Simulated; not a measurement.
Geometry optimisation, DFT PBE-D3(BJ), scalar-relativistic, plane waves, PAW.

input.yaml

```yaml
accuracy: low
crystal:
  lattice:
    - [6.745997, 0.0, 0.0]
    - [0.0, 6.745997, 0.0]
    - [0.0, 0.0, 6.745997]
  atoms:
    - { symbol: O, position: [0.4519298, 0.928795, 0.7426234] }
    - { symbol: H, position: [0.5479778, 1.0350883, 0.7521447] }
    - { symbol: H, position: [0.5150244, 0.8325553, 0.6567681] }
    - { symbol: O, position: [0.6603925, 0.4396123, 0.4827639] }
    - { symbol: H, position: [0.7009029, 0.5500065, 0.5651421] }
    - { symbol: H, position: [0.5277797, 0.4747205, 0.440392] }
    - { symbol: O, position: [0.0239802, 0.3968872, 1.0090441] }
    - { symbol: H, position: [0.0363731, 0.3696162, 0.8686274] }
    - { symbol: H, position: [0.0379348, 0.2680323, 1.0708167] }
    - { symbol: O, position: [0.3878412, 0.7684601, 0.3754557] }
    - { symbol: H, position: [0.3044581, 0.8754538, 0.3284052] }
    - { symbol: H, position: [0.4030427, 0.6833047, 0.2608624] }
    - { symbol: O, position: [0.0930923, 0.58064, 0.4596061] }
    - { symbol: H, position: [0.0250697, 0.6990946, 0.5038281] }
    - { symbol: H, position: [0.086313, 0.5881146, 0.3163849] }
    - { symbol: O, position: [0.8142664, 0.8289049, 0.7934969] }
    - { symbol: H, position: [0.8378043, 0.9692624, 0.7745267] }
    - { symbol: H, position: [0.9388254, 0.7794477, 0.845006] }
    - { symbol: O, position: [0.8125675, 0.0889343, 0.1334872] }
    - { symbol: H, position: [0.8065234, 0.1329838, -0.0030311] }
    - { symbol: H, position: [0.8501126, -0.0493035, 0.1237503] }
    - { symbol: O, position: [0.9413489, 0.121937, 0.5032489] }
    - { symbol: H, position: [0.8183669, 0.1319425, 0.5766618] }
    - { symbol: H, position: [1.0399217, 0.0950364, 0.6041147] }
    - { symbol: C, position: [0.3324327, 0.1730658, 0.1521055] }
    - { symbol: O, position: [0.380805, 0.3279171, 0.0172979] }
    - { symbol: H, position: [0.2753488, 0.0513311, 0.062622] }
    - { symbol: H, position: [0.431995, 0.4377951, 0.0946395] }
    - { symbol: H, position: [0.4622689, 0.1201699, 0.2344183] }
    - { symbol: H, position: [0.2175636, 0.2173802, 0.2582758] }
basis:
  ecutwfc: 420.0
kpoints:
  mp_grid: { grid: [1, 1, 1] }
hamiltonian:
  xc: pbe
  dispersion: d3bj
scf:
  occupations: { method: fermi_dirac, width: 0.02 }
  lower_state_search: "off"
relax:
  f_tol: 0.3
  max_steps: 15
  adjacent_minimum: "off"
```

Run as:

```bash
$ dft run input.yaml --threads 1 --pin off --max-ram 3072MiB --backend cpu --events-out ev --progress --plain --runs-dir out
```

**Question.** Where does it end, and by what steps?

**Answer.** It did not converge within its limit. Limits of this set-up: coarse k mesh, low accuracy level. After 14 steps the energy has fallen by 5.212 eV; H11 moved furthest, 1.43 Å.

| step | energy less start (eV) | largest force component (eV/Å) | accepted |
| --- | --- | --- | --- |
| 0 | 0.0000 | 1.272 | yes |
| 1 | -1.1057 | 1.358 | yes |
| 2 | -1.7459 | 2.238 | yes |
| 3 | -2.3374 | 2.352 | yes |
| 4 | -2.8920 | 1.464 | yes |
| 5 | -3.2750 | 0.822 | yes |
| 6 | -3.5733 | 0.846 | yes |
| 7 | -3.8696 | 1.078 | yes |
| 8 | -4.1109 | 0.749 | yes |
| 9 | -4.3129 | 0.839 | yes |
| 10 | -4.5197 | 1.434 | yes |
| 11 | -4.6957 | 1.541 | yes |
| 12 | -4.8752 | 1.978 | yes |
| 13 | -5.0653 | 1.456 | yes |
| 14 | -5.2119 | 0.996 | yes |

```xyz
30
Lattice="6.7460 0.0000 0.0000 0.0000 6.7460 0.0000 0.0000 0.0000 6.7460" Properties=species:S:1:pos:R:3
O 2.439 6.952 4.794
H 3.015 7.749 4.815
H 3.045 6.221 4.556
O 4.603 2.447 3.852
H 5.058 3.111 4.417
H 4.236 3.008 3.124
O 0.067 3.201 6.815
H 0.992 2.941 6.625
H -0.425 2.330 6.900
O 3.259 4.336 1.957
H 2.297 4.500 2.215
H 3.436 5.056 1.288
O 0.642 4.385 2.599
H 0.198 5.247 2.762
H 0.250 4.025 1.767
O 5.339 5.314 5.665
H 5.822 5.786 4.937
H 5.954 4.621 6.005
O 5.369 0.964 0.434
H 4.454 1.295 0.277
H 5.413 0.104 -0.055
O 6.536 0.100 3.708
H 6.006 0.912 3.549
H 7.418 0.372 4.047
C 2.198 1.160 1.344
O 2.796 2.106 0.426
H 1.831 0.326 0.735
H 3.046 2.901 0.966
H 2.942 0.805 2.068
H 1.349 1.611 1.877
```

Time of the run: 33 s on 1 thread of Arm Neoverse V1 (shared host), peak memory 0.36 GiB.
